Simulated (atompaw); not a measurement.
Pseudopotential generation for Gd (Z = 64): PAW (atompaw), PBE, scalar-relativistic.

Input for atompaw 4.2.0.5:

```
Gd 64
GGA-PBE scalarrelativistic loggrid 2001 logderivrange -7 5 301
6 6 5 4 0 0
6 0 0
6 1 0
5 2 1
4 3 7
0 0 0
c
c
c
c
v
v
c
c
c
v
v
c
c
v
c
2
2.85 2.35 2.25 2.75
n
n
y
3.05
n
custom polynom2 7 10 vanderbiltortho besselshape
bessel
1.80
2.85
2.40
2.85
2.15
2.85
PWSCFOUT
UPFDX 0.0125d0 UPFXMIN -7.d0 UPFZMESH 64.d0
END
```

Command:

```bash
atompaw < Gd.input > Gd.log
```

Resulting log (summary file):

```
Completed calculations for Gd (AE)

 Exchange-correlation type: GGA, Perdew-Burke-Ernzerhof

 Radial integration grid is logarithmic
 r0 =   1.0575335E-04 h =   6.7682145E-03   n =      2001 rmax =   8.0000000E+01

 Scalar relativistic calculation

 AEatom converged in  31 iterations
   nz     =  64.00
   delta  =       7.654132626618E-16

 All Electron Orbital energies:
  n  l      occupancy      energy
  1  0      2.0000000E+00 -3.6836676E+03
  2  0      2.0000000E+00 -6.0906731E+02
  3  0      2.0000000E+00 -1.3581362E+02
  4  0      2.0000000E+00 -2.8166345E+01
  5  0      2.0000000E+00 -4.6684239E+00
  6  0      0.0000000E+00 -1.1048185E+00
  2  1      6.0000000E+00 -5.4207845E+02
  3  1      6.0000000E+00 -1.1506465E+02
  4  1      6.0000000E+00 -2.1327786E+01
  5  1      6.0000000E+00 -3.0122060E+00
  6  1      0.0000000E+00 -7.8866244E-01
  3  2      1.0000000E+01 -8.7689737E+01
  4  2      1.0000000E+01 -1.1870324E+01
  5  2      1.0000000E+00 -1.1155459E+00
  4  3      7.0000000E+00 -1.6511357E+00

 Total energy
   Total                    :   -22540.86191407489605

 ---
 Completed calculations for Gd (SC)

 Exchange-correlation type: GGA, Perdew-Burke-Ernzerhof

 Radial integration grid is logarithmic
 r0 =   1.0575335E-04 h =   6.7682145E-03   n =      2001 rmax =   8.0000000E+01

 Scalar relativistic calculation

 SCatom converged in   2 iterations
   nz     =  64.00
   delta  =       1.222778567674E-17

 Valence Electron Orbital energies:
  n  l      occupancy      energy
   5  0      2.0000000E+00 -4.6684239E+00
   6  0      0.0000000E+00 -1.1048185E+00
   5  1      6.0000000E+00 -3.0122060E+00
   6  1      0.0000000E+00 -7.8866244E-01
   5  2      1.0000000E+00 -1.1155459E+00

 Total energy
   Total                    :   -22540.86191407557999
   Valence                  :     -555.26149508578419

 PAW parameters:
       lmax =            2
         rc =    2.8634565824350280
        irc =         1509
   rc_shape =    2.3531227138187689
    rc_vloc =    2.2594741536332341
    rc_core =    2.7681719226397465
   Vloc: truncated form - Vps(r)=A.sin(qr)/r for r<rc
   Projector type: improved polynomial pseudization + Vanderbilt ortho.
   Bessel compensation charge shape zeroed at   2.3531E+00

 Number of basis functions     6
 No.   n  nodes  l      Energy         Cp coeff         Occ
  1    5    4    0   -0.4668424E+01 -0.6444843E+00  0.2000000E+01
  2    6    5    0   -0.1104819E+01  0.3239974E+01  0.0000000E+00
  3    5    3    1   -0.3012206E+01 -0.3744966E+01  0.6000000E+01
  4    6    4    1   -0.7886624E+00  0.1937822E+02  0.0000000E+00
  5    5    2    2   -0.1115546E+01 -0.4186013E+01  0.1000000E+01
  6  999    3    2    0.3050000E+01  0.6831306E+00  0.0000000E+00

 Eigenvalues of overlap operator (in the basis of projectors):
    1        2.23104733E-01
    2        4.47146004E-01
    3        1.17368578E+00
    4        2.61689711E+01
    5        2.46589448E+02
    6        8.54266499E+02

 Orbital leakage outside PAW augmentation regions
   orb  is_core?  %out_of_sphere
   1 0    T           0.00
   2 0    T           0.00
   3 0    T           0.00
   4 0    T           0.00
   5 0    F           0.42
   6 0    F          68.42
   2 1    T          -0.00
   3 1    T           0.00
   4 1    T           0.00
   5 1    F           2.22
   6 1    F          85.91
   3 2    T           0.00
   4 2    T           0.00
   5 2    F          25.91
   4 3    T           0.46

 Summary of PAW energies
   Total valence energy     :   -555.26148811474138
   Smooth energy            :     30.43701432781612
   One center               :   -585.69850244255747
   Smooth kinetic           :     13.28677263335055
   Vloc energy              :     11.83793178151917
   Smooth exch-corr         :     -7.19099442356300
   One-center xc            :   -489.22214176256591
```

The run took about 8.5 s on one core of a shared server CPU.
